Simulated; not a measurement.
A set of 12 reactions (redistribution), with CCSD(T)/CBS values in kJ/mol:

```json
{"reaction": "`C[SiH2][SiH](C)F` + `SCBCl` → `C[SiH2][SiH](F)Cl` + `CBCS`", "ΔE": "-31.3"}
{"reaction": "`CSS[SiH3]` + `Cc1ccc[se]1` → `C[SiH2]SSC` + `c1cc[se]c1`", "ΔE": "-38.7"}
{"reaction": "`BN[SiH2]CO` + `O[SiH2][GeH3]` → `OC[SiH2][SiH2]O` + `B[NH][GeH3]`", "ΔE": "61.4"}
{"reaction": "`N[SiH2][SiH2]CO` + `[SiH3][SiH2][TeH]` → `OC[SiH2][TeH]` + `N[SiH2][SiH2][SiH3]`", "ΔE": "-7.8"}
{"reaction": "`[Cl][Ga-]1([Cl])[O]C=CC=[O+]1` + `[Li][F]` → `[F][Ga-]1([Cl])[O]C=CC=[O+]1` + `[Li][Cl]`", "ΔE": "-8.0"}
{"reaction": "`[CH3][Zr]([OH])([I])[I]` + `C=C([SiH3])OC` → `C[O][Zr]([CH3])([I])[I]` + `C=C(O)[SiH3]`", "ΔE": "6.7"}
{"reaction": "`[OH][Al]([SH])[Cl]` + `C[O][Mo]([OH])([F])([F])([F])[F]` → `[OH][Al]([F])[SH]` + `C[O][Mo]([OH])([F])([F])([F])[Cl]`", "ΔE": "-10.0"}
{"reaction": "`F[SiH2]OBS` + `C[SiH2][Al]([CH3])[Cl]` → `[CH3][Al]([Cl])[BH]S` + `C[SiH2]O[SiH2]F`", "ΔE": "18.3"}
{"reaction": "`N[Si@@H]1C[Si@H]1[SiH3]` + `[OH][In]([OH])[SH]` → `N[SiH]1C[SiH2]1` + `[OH][In]([SH])[O][SiH3]`", "ΔE": "-91.0"}
{"reaction": "`C[N](C)[AlH2]` + `C=C[SiH2][S][GeH3]` → `C=C[SiH2][S][AlH2]` + `C[N](C)[GeH3]`", "ΔE": "22.5"}
{"reaction": "`O[Si](O)(O)O` + `OCBCl` → `OC[Si](O)(O)O` + `OBCl`", "ΔE": "-3.9"}
{"reaction": "`B[Se]CC` + `C=CCN[SiH3]` → `BCN[SiH3]` + `C=C[Se]CC`", "ΔE": "106.1"}
```

Gas-phase electronic energies from the program, PBE0-D4/def2-TZVP geometries. CCSD(T)/CBS adds triple-zeta CCSD(T) − MP2 to the extrapolated MP2 energy (def2 sets, frozen cores). This one scheme is used for every species. Functionals use def2-TZVPP. B3LYP here is the variant with VWN-RPA as its local correlation; programs differ in this. Elements past krypton have def2 core potentials. For Ga, Ge, I, In, Li, Mo, Se, Te, Zr outer-core shells are correlated without core-valence functions, which leaves a few kJ/mol of doubt a bond. Scalar relativity is left out up to krypton. One conformer a species, not always the lowest. Close contacts that the SMILES don't draw, and that count in the energies: S···B 2.15 Å in `CBCS`.

Question: Give the mean, mean absolute and largest difference (level minus CCSD(T)/CBS, kJ/mol) for: PBE-D4, r2SCAN-D4, PBE0-D4, B3LYP-D4, ωB97X-V, B2PLYP, PBE, B3LYP, CCSD/def2-TZVPP, CCSD(T)/def2-TZVPP, HF/def2-QZVPP, MP2/def2-QZVPP, MP2/CBS(def2), CCSD/CBS(def2). (Estimate.)

Answer: the program gave:
| level | mean | mean absolute | largest |
| --- | --- | --- | --- |
| PBE-D4 | 3.4 | 9.0 | 30.1 |
| r2SCAN-D4 | 1.5 | 4.9 | 14.5 |
| PBE0-D4 | 2.8 | 5.9 | 19.0 |
| B3LYP-D4 | 1.8 | 4.4 | 9.0 |
| ωB97X-V | 1.7 | 4.4 | 21.4 |
| B2PLYP | 0.4 | 2.7 | 4.6 |
| PBE | 3.5 | 8.4 | 29.7 |
| B3LYP | 2.0 | 4.7 | 13.6 |
| CCSD/def2-TZVPP | 0.6 | 3.1 | 10.3 |
| CCSD(T)/def2-TZVPP | 0.2 | 2.1 | 4.3 |
| HF/def2-QZVPP | 0.0 | 11.1 | -30.8 |
| MP2/def2-QZVPP | -2.1 | 3.1 | -13.8 |
| MP2/CBS(def2) | -1.9 | 3.6 | -14.5 |
| CCSD/CBS(def2) | 0.4 | 2.0 | 6.0 |

The largest T1 diagnostic in the set is 0.025, for `C[O][Mo]([OH])([F])([F])([F])[Cl]` (customary mark 0.02).

CCSD(T)/CBS is a level of theory with its own doubt, and the functionals carry their triple-zeta basis error, so these figures describe this set and don't rank the functionals.

Wall times of runs on species here (2 to 14 atoms): PBE-D4/def2-TZVPP single point (48 runs), 0.46 to 15 s each on 2 to 4 threads, plus one NVIDIA H100 GPU for 10 of the runs; r2SCAN-D4/def2-TZVPP single point (48 runs), 0.7 to 19 s each on 2 to 4 threads, plus one NVIDIA H100 GPU for 10 of the runs; wB97X-V/def2-TZVPP single point (48 runs), 1.3 to 19 s each on 2 to 4 threads, plus one NVIDIA H100 GPU for 10 of the runs; CCSD(T)/def2-QZVPP single point (5 runs), 1.7 s to 4.8 min each on 2 threads, plus one NVIDIA H100 GPU for 2 of the runs; PBE0-D4/def2-TZVP relaxation (48 runs), 1.3 s to 4.6 min each on 2 to 4 threads, plus one NVIDIA H100 GPU for 10 of the runs; PBE0-D4/def2-TZVP vibrational analysis (35 runs), 3.4 s to 5.2 min each on 2 to 4 threads, plus one NVIDIA H100 GPU for 8 of the runs. They ran on various AMD EPYC, Arm Neoverse and Intel Xeon processors (where recorded). Some hosts and some GPUs were shared, so the times are rough. The program was a development build.
